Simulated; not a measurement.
Values are calculated unless marked as measured or tabulated.
Ionisation ladder of rutherfordium, from Rf I to Rf VIII. Each ion is in the ground configuration listed by NIST, and IE = E(next ion) - E(this ion). Level of theory: Dirac Kohn-Sham, PBE, spin-unpolarised, spherical densities, finite nucleus; open shells are shared between the two j in proportion to 2j + 1; Fermi nuclear charge, rms radius 5.95 fm (estimated from 0.836 A^(1/3) + 0.57 fm) (a radial shooting solver on a logarithmic mesh with Libxc functionals).

species,configuration,E (hartree),"IE, Delta-SCF (eV)","IE, NIST (eV)",kind,error (eV)
Rf I,[Rn] 5f14 6d2 7s2,-38712.9819,5.642,6.02,theory,-0.378
Rf II,[Rn] 5f14 6d1 7s2,-38712.7745,13.713,14.35,theory,-0.637
Rf III,[Rn] 5f14 7s2,-38712.2706,24.066,23.84,theory,+0.226
Rf IV,[Rn] 5f14 7s1,-38711.3862,31.954,31.87,theory,+0.084
Rf V,[Rn] 5f14,-38710.2119,65.152,64,theory,+1.152
Rf VI,[Rn] 5f13,-38707.8176,84.791,77,theory,+7.791
Rf VII,[Rn] 5f12,-38704.7016,105.51,102,theory,+3.5
Rf VIII,[Rn] 5f11,-38700.8241,127.22,119,theory,+8.2

Reference values: NIST Atomic Spectra Database (exp. = measured, semi-emp. = semi-empirical, theory = theoretical value adopted there). The ionisation energy per charge of the ion left behind rises most, in proportion, at Rf V ([Rn] 5f14), from 7.988 to 13.030 eV. Spin polarisation and multiplet splitting are left out, so open shells lie too high by an amount that depends on their filling. Sharing an open shell by 2j + 1 raises it above the true ground level by a part of the spin-orbit splitting, which enters the differences from NIST.

Beside tabulated values, note that spin-unpolarised runs miss the spin-polarisation part of the exchange energy of open shells.

Timing: 9 timed runs behind this took 0.2 to 4.5 s of wall time each (median 0.22 s), on one thread (processor not recorded).
